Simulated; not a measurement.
Geometry optimisation, DFT PBEsol, scalar-relativistic, plane waves, PAW.

Input:

```yaml
crystal:
  lattice:
    - [11.518769, 0.0, 0.0]
    - [3.83959, 6.650365, 0.0]
    - [0.0, 0.0, 16.418765]
  atoms:
    - { symbol: H, position: [0.1111111, 0.1666667, 0.0609059] }
    - { symbol: H, position: [0.4444444, 0.1666667, 0.0609059] }
    - { symbol: H, position: [0.7777778, 0.1666667, 0.0609059] }
    - { symbol: H, position: [0.1111111, 0.6666667, 0.0609059] }
    - { symbol: H, position: [0.4444444, 0.6666667, 0.0609059] }
    - { symbol: H, position: [0.7777778, 0.6666667, 0.0609059] }
    - { symbol: Si, position: [0.1111111, 0.1666667, 0.1522648] }
    - { symbol: Si, position: [0.4444444, 0.1666667, 0.1522648] }
    - { symbol: Si, position: [0.7777778, 0.1666667, 0.1522648] }
    - { symbol: Si, position: [0.1111111, 0.6666667, 0.1522648] }
    - { symbol: Si, position: [0.4444444, 0.6666667, 0.1522648] }
    - { symbol: Si, position: [0.7777778, 0.6666667, 0.1522648] }
    - { symbol: Si, position: [-0.1111111, 0.3333333, 0.2] }
    - { symbol: Si, position: [0.2222222, 0.3333333, 0.2] }
    - { symbol: Si, position: [0.5555556, 0.3333333, 0.2] }
    - { symbol: Si, position: [-0.1111111, 0.8333333, 0.2] }
    - { symbol: Si, position: [0.2222222, 0.8333333, 0.2] }
    - { symbol: Si, position: [0.5555556, 0.8333333, 0.2] }
    - { symbol: Si, position: [-0.1111111, 0.3333333, 0.3432056] }
    - { symbol: Si, position: [0.2222222, 0.3333333, 0.3432056] }
    - { symbol: Si, position: [0.5555556, 0.3333333, 0.3432056] }
    - { symbol: Si, position: [-0.1111111, 0.8333333, 0.3432056] }
    - { symbol: Si, position: [0.2222222, 0.8333333, 0.3432056] }
    - { symbol: Si, position: [0.5555556, 0.8333333, 0.3432056] }
    - { symbol: Si, position: [0.0, 0.0, 0.3909408] }
    - { symbol: Si, position: [0.3333333, 0.0, 0.3909408] }
    - { symbol: Si, position: [0.6666667, 0.0, 0.3909408] }
    - { symbol: Si, position: [0.0, 0.5, 0.3909408] }
    - { symbol: Si, position: [0.3333333, 0.5, 0.3909408] }
    - { symbol: Si, position: [0.6666667, 0.5, 0.3909408] }
    - { symbol: F, position: [0.4984523, 0.4852671, 0.4871721] }
    - { symbol: H, position: [0.5232933, 0.3607557, 0.5115345] }
basis:
  ecutwfc: 420.0
kpoints:
  mp_grid: { grid: [1, 2, 1] }
hamiltonian:
  xc: pbesol
  pseudopotentials: { kind: paw, paw: { folder: soft_1 } }
scf:
  occupations: { method: fermi_dirac, width: 0.02 }
  lower_state_search: "off"
relax:
  f_tol: 0.08
  max_steps: 25
  adjacent_minimum: "off"
  constraints: [{ sites: [0, 1, 2, 3, 4, 5, 6, 7, 8, 9, 10, 11] }]
output:
  write_density: true
  write_potential: true
  elf: true
  volumetric_format: npy
```

Run as:

```bash
$ dft run input.yaml --threads 1 --pin off --max-ram 3072MiB --backend cpu --events-out ev --progress --plain --runs-dir out
```

**Question.** Where does it end, and by what steps?

**Answer.** The run converged. Limits of this set-up: coarse k mesh, thin slab, slab without dipole correction, no dispersion correction for a molecule that may bind weakly, PAW files made for another functional. After 24 steps the energy has fallen by 3.074 eV; F31 moved furthest, 1.72 Å. Parted: Si16–Si22 (2.35 → 3.08 Å), Si17–Si23 (2.35 → 3.01 Å), Si18–Si24 (2.35 → 3.02 Å). Joined: Si16–Si28 (3.84 → 2.44 Å), Si17–Si29 (3.84 → 2.46 Å), Si18–Si30 (3.84 → 2.45 Å).

| step | energy less start (eV) | largest force component (eV/Å) | accepted |
| --- | --- | --- | --- |
| 0 | 0.0000 | 1.297 | yes |
| 1 | -0.7635 | 1.022 | yes |
| 2 | -1.1407 | 2.739 | yes |
| 3 | -1.4871 | 2.115 | yes |
| 4 | -1.6792 | 0.445 | yes |
| 5 | -1.7758 | 0.476 | yes |
| 6 | -1.9001 | 0.367 | yes |
| 7 | -2.0968 | 0.405 | yes |
| 8 | -2.2644 | 0.418 | yes |
| 9 | -2.4418 | 0.408 | yes |
| 10 | -2.6718 | 0.461 | yes |
| 11 | -2.8640 | 0.325 | yes |
| 12 | -2.9546 | 0.635 | yes |
| 13 | -3.0083 | 0.997 | yes |
| 14 | -3.0531 | 0.421 | yes |
| 15 | -3.0613 | 0.149 | yes |
| 16 | -3.0706 | 0.112 | yes |
| 17 | -3.0662 | 0.360 | no |
| 18 | -3.0681 | 0.115 | no |
| 19 | -3.0727 | 0.087 | yes |
| 20 | -3.0732 | 0.109 | yes |
| 21 | -3.0733 | 0.186 | yes |
| 22 | -3.0740 | 0.103 | yes |
| 23 | -3.0734 | 0.047 | no |
| 24 | -3.0743 | 0.012 | yes |

```xyz
32
Lattice="11.5188 0.0000 0.0000 3.8396 6.6504 0.0000 0.0000 0.0000 16.4188" Properties=species:S:1:pos:R:3
H 1.920 1.108 1.000
H 5.759 1.108 1.000
H 9.599 1.108 1.000
H 3.840 4.434 1.000
H 7.679 4.434 1.000
H 11.519 4.434 1.000
Si 1.920 1.108 2.500
Si 5.759 1.108 2.500
Si 9.599 1.108 2.500
Si 3.840 4.434 2.500
Si 7.679 4.434 2.500
Si 11.519 4.434 2.500
Si 0.001 2.246 3.237
Si 3.839 2.246 3.238
Si 7.681 2.245 3.227
Si 1.918 5.478 3.313
Si 5.758 5.477 3.328
Si 9.599 5.478 3.318
Si 0.008 2.963 5.460
Si 3.843 2.965 5.461
Si 7.686 2.951 5.446
Si 1.947 6.565 6.198
Si 5.778 6.560 6.138
Si 9.602 6.568 6.132
Si 0.028 1.004 6.799
Si 3.848 1.003 6.787
Si 7.687 0.995 6.792
Si 1.928 4.359 5.484
Si 5.770 4.339 5.504
Si 9.604 4.344 5.490
F 5.994 3.068 8.580
H 6.543 2.318 8.357
```

The run took 5.7 min on 1 thread of Arm Neoverse V2, on a shared host, peak memory 1.1 GiB.
